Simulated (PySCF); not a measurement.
Can point charges reproduce the dipole moment of `C=C1[SiH2]O[Si@@]1(Cl)CC`?

Coordinates (GFN2-xTB, Å) and charges (e) from the PBE0/pcSseg-1 density (PySCF):

```
atom       x       y       z  Mulliken      IAO  Hirshfeld  ESP-fitted
  C1  -1.899  -1.213   1.316   -0.0320  -0.2493    -0.0755     -0.3616
  C2  -1.508  -0.313   0.431   -0.8083  -0.5535    -0.1912     -0.3074
 Si3  -2.265   1.181  -0.476   +0.8381  +0.9912    +0.3997     +0.7277
  O4  -0.781   1.333  -1.216   -0.7020  -0.9103    -0.3380     -0.5667
 Si5   0.074   0.063  -0.560   +1.1706  +1.2190    +0.4200     +0.5337
 Cl6   0.505  -1.247  -2.021   -0.3017  -0.2978    -0.1079     -0.1662
  C7   1.647   0.639   0.320   -0.5663  -0.5553    -0.1548     -0.0458
  C8   2.465  -0.527   0.863   -0.3063  -0.4125    -0.1193     -0.2593
  H9  -1.249  -2.002   1.666   +0.1193  +0.1486    +0.0497     +0.1896
 H10  -2.895  -1.206   1.734   +0.1177  +0.1474    +0.0496     +0.1778
 H11  -3.262   0.869  -1.487   -0.0997  -0.1336    -0.0699     -0.1171
 H12  -2.498   2.378   0.314   -0.1024  -0.1350    -0.0715     -0.1262
 H13   2.260   1.212  -0.377   +0.1563  +0.1593    +0.0474     +0.0595
 H14   1.389   1.312   1.138   +0.1491  +0.1567    +0.0468     +0.0476
 H15   2.739  -1.206   0.060   +0.1274  +0.1435    +0.0326     +0.0573
 H16   3.377  -0.172   1.338   +0.1243  +0.1457    +0.0439     +0.0762
 H17   1.892  -1.088   1.598   +0.1161  +0.1359    +0.0385     +0.0807
```

Q: Compute μ = Σ q r for each scheme (1 e·Å = 4.803 D) and compare with the dipole of the full density.

A: The full density gives (-0.46, -0.20, 2.60) D, 2.64 D in size; dipole vectors point from the negative to the positive end.

```
    scheme     μx     μy    μz  size (D)  share of the full size (%)  angle to the full dipole (°)
  Mulliken  -0.88  -0.15  2.70      2.84                         107                             8
       IAO  -1.62  -0.56  3.13      3.57                         135                            18
 Hirshfeld  -0.47  -0.30  1.33      1.44                          55                            12
ESP-fitted  -0.49  -0.21  2.68      2.73                         103                             0
```

Q: Which set comes closest?

A: Length of the difference vector: ESP-fitted 0.09 D, Mulliken 0.44 D, Hirshfeld 1.27 D, IAO 1.33 D. Closest: ESP-fitted. The schemes that divide the density aren't constrained to reproduce the dipole.

Q: What is left for the Hirshfeld atoms' own dipoles?

A: The Hirshfeld atoms' densities add up to the full density, so μ = Σ q r + Σ (atomic dipoles). The atomic dipoles sum to (-0.46, -0.20, 2.60) − (-0.47, -0.30, 1.33) = (0.01, 0.10, 1.27) D, 1.27 D in size.

Q: With the origin at the mean of the coordinates, (0.000, 0.001, 0.273) Å, which are the largest single terms, by size, of the Mulliken dipole along the direction of the full one?

A: O4 +4.81, Si5 -4.70, Cl6 +3.25, Si3 -1.73, C2 -1.71 D; all 17 atoms together +2.81 D. The single terms depend on the origin, their sum doesn't.

Q: Give the size of the full dipole in other units.

A: 2.64 D = 1.040 au = 0.551 e·Å = 8.82 × 10⁻³⁰ C·m.

One conformer (not necessarily the lowest) at the GFN2-xTB geometry, without solvent, vibrations or thermal averaging.

Conformer computed: `[CH2:1]=[C:2]1[SiH2:3][O:4][Si@@:5]1([Cl:6])[CH2:7][CH3:8]`: O4–Si5–C7–C8 -177°.

Time and hardware: the PBE0/pcSseg-1 NMR shielding run behind this (17 atoms in its input) took 49 s (wall time) on one thread of Intel Xeon, with a peak memory of 0.87 GiB. The host was shared with other jobs, which can slow a run.
